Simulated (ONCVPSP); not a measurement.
**Configuration tests for radium (ONCV)**

- Element: Ra
- Generator: ONCVPSP 4.0.1
- Type: optimised norm-conserving Vanderbilt (ONCV)
- Functional: BLYP
- Relativity: scalar-relativistic
- Frozen core: [Xe] 4f14 5d10
- Valence charge: 10
- Reference configuration: 6s2 6p6 7s2
- Partial waves: 6s+7s: rc 3.00 bohr, ncon 4, nbas 7, qcut 5.3 1/bohr, 2 projectors; 6p: rc 3.15 bohr, ncon 5, nbas 8, qcut 3.6 1/bohr, 1 projector; d scattering state at 0.03 Ha: rc 3.30 bohr, ncon 5, nbas 9, qcut 3 1/bohr, 3 projectors, debl 0.5 Ha
- Local potential: polynomial inside 2.75 bohr (lpopt 2, dvloc0 0 Ha)
- Core correction: Teter function, fcfact 5.5, rcfact 1.05

In the d channel the program set the typed energies aside and used 0.050, 0.550, 1.050 Ha.

Energies are relative to the spin-unpolarised reference configuration 6s2 6p6 7s2; without spin polarisation the order of configurations can differ from experiment.

(1) Give the all-electron excitation energy and the error of the potential for: 6s2 6p6 7s1; 6s2 6p6 7s0; 6s2 6p6 7s1.5; 6s2 6p6 6d1 7s1.

Levels in the configuration 6s2 6p6 7s0:

```json
{"level": "6s", "all-electron (eV)": "-47.070", "pseudo (eV)": "-47.079"}
{"level": "6p", "all-electron (eV)": "-28.451", "pseudo (eV)": "-28.445"}
```

Results:

(1)

```json
{"valence configuration": "6s2 6p6 7s1", "charge": "+1", "ΔE all-electron (eV)": "5.366", "error AE − PS (meV)": "-0.8"}
{"valence configuration": "6s2 6p6 7s0", "charge": "+2", "ΔE all-electron (eV)": "15.581", "error AE − PS (meV)": "-1.4"}
{"valence configuration": "6s2 6p6 7s1.5", "charge": "+0.5", "ΔE all-electron (eV)": "2.111", "error AE − PS (meV)": "-0.3"}
{"valence configuration": "6s2 6p6 6d1 7s1", "charge": "0", "ΔE all-electron (eV)": "2.005", "error AE − PS (meV)": "-5.0"}
```

The ONCVPSP run behind this needed 4.4 s of wall time on one thread (processor not recorded).
